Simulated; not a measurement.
C3H7NOSi, SMILES O1C=CCN[SiH2]1.

The structure is a stationary point at ωB97X-D3(BJ)/def2-SVP. The structure was generated by enumeration, and PubChem lists no compound with its InChIKey, so it may never have been made. One conformer was computed; it need not be the lowest.

Two levels are set side by side: PBE/def2-SVPD and ωB97X-V/def2-SVPD. Energy differences of separate SCF runs at the same geometry; the states with an electron removed or added have multiplicity 2 and 2. Differences are taken from unrounded values.

```
quantity                           ωB97X-V   PBE  PBE minus ωB97X-V
---------------------------------  -------  ----  -----------------
vertical ionisation energy (eV)       8.66  8.17              -0.49
vertical singlet–triplet gap (eV)     4.39  4.23              -0.16
```
